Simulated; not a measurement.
System: CH7OSi2, charge 0, multiplicity 2. It need not be the lowest isomer of its formula. 
Coordinates optimised at B3LYP-D3(BJ)/def2-TZVP:
```
O
Si 1 1.6391
Si 1 1.6476 2 147.63
H 2 1.4786 1 108.23 3 -174.93
H 2 1.4813 4 109.53 1 120.17
H 2 1.4819 4 109.56 5 119.58
H 3 1.4960 1 108.50 2 51.42
C 3 1.8742 7 110.65 1 -118.68
H 8 1.0907 3 111.26 7 -178.69
H 8 1.0917 9 108.41 3 -121.56
H 8 1.0940 9 108.32 10 -117.52
```
Charge 0, spin multiplicity 2.

Basis-set convergence of Hartree-Fock and MP2 correlation energies (hartree) with the program. Valence correlation only, unless marked. UHF or UKS for open shells. Spin-orbit coupling is left out. No relativistic terms.

| basis | functions | E(HF) | E(corr, MP2) |
|---|---|---|---|
| cc-pV(D+d)Z | 109 | -694.73642 | -0.51066 |
| cc-pV(T+d)Z | 236 | -694.81279 | -0.64084 |
| cc-pV(Q+d)Z | 448 | -694.82989 | -0.68797 |

Extrapolating the two largest sets (X = 3 and 4) as X^-3: E(corr) = (64·(-0.68797) - 27·(-0.64084))/37 = -0.7224 Eh, an estimate of the basis-set limit. The largest set recovers 95.2 % of it, the smallest 70.7 %.
